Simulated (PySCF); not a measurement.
Species: diacetone alcohol, C₆H₁₂O₂.
SMILES: `CC(=O)CC(C)(C)O`

Torsions of this conformer, `[CH3:1][C:2](=[O:3])[CH2:4][C:5]([CH3:6])([CH3:7])[OH:8]`: C1–C2–C4–C5 155°, C2–C4–C5–C6 174°, H–O8–C5–C4 -52°.

The closed-shell ground state was solved at several levels (PySCF, density fitting, gas phase, non-relativistic). Isolated species at its PBE0-D3(BJ)/def2-SVP geometry (one conformer only).

```csv
level,basis functions,HOMO (eV),LUMO (eV),gap (eV),dipole (D)
PBE0/6-31+G*,168,-7.49,-0.86,6.63,4.00
PBE0/aug-cc-pVDZ,292,-7.46,-0.88,6.58,3.86
KT2/pcSseg-1,196,-6.00,-1.89,4.11,3.57
PBE0/pcSseg-1,196,-7.46,-0.80,6.66,3.83
PBE0/def2-SVP,172,-7.29,-0.68,6.61,3.67
```

Problem. Estimate the row for PBE0/6-31G*, a basis of 136 functions; the other rows only guide the guess.

Solution. HOMO -7.13 eV, LUMO -0.51 eV, gap 6.62 eV, dipole 3.63 D.

Problem. Over all these levels, which gives the widest orbital gap and which the narrowest?

Solution. PBE0/pcSseg-1 (global hybrid, 25 % exact exchange) has the widest, 6.66 eV, and KT2/pcSseg-1 (GGA) the narrowest, 4.11 eV. The two share the basis. From the narrowest to the widest the HOMO moves by -1.46 eV and the LUMO by +1.09 eV.

Problem. How much does the basis alone move the frontier levels among the 5 PBE0 rows (the withheld one included)?

Solution. The HOMO by 0.36 eV and the LUMO by 0.37 eV. By rising basis size (HOMO, LUMO in eV): 6-31G* -7.13, -0.51; 6-31+G* -7.49, -0.86; def2-SVP -7.29, -0.68; pcSseg-1 -7.46, -0.80; aug-cc-pVDZ -7.46, -0.88.

Problem. How far do the dipole and the HOMO energy spread over the levels?

Solution. The dipole runs from 3.57 to 4.00 D (mean 3.76 D) and the HOMO from -7.49 to -6.00 eV.

Wall time of the runs with 20 atoms in the input: PBE0/pcSseg-1 NMR shielding, 28 s; KT2/pcSseg-1 NMR shielding, 37 s; TDDFT PBE0/6-31G*, 39 s; TDDFT PBE0/6-31+G*, 52 s; TDDFT PBE0/def2-SVP, 52 s; TDDFT PBE0/aug-cc-pVDZ, 2 min. They ran on one thread (processor not recorded). The times give a sense of scale, and aren't a controlled comparison.
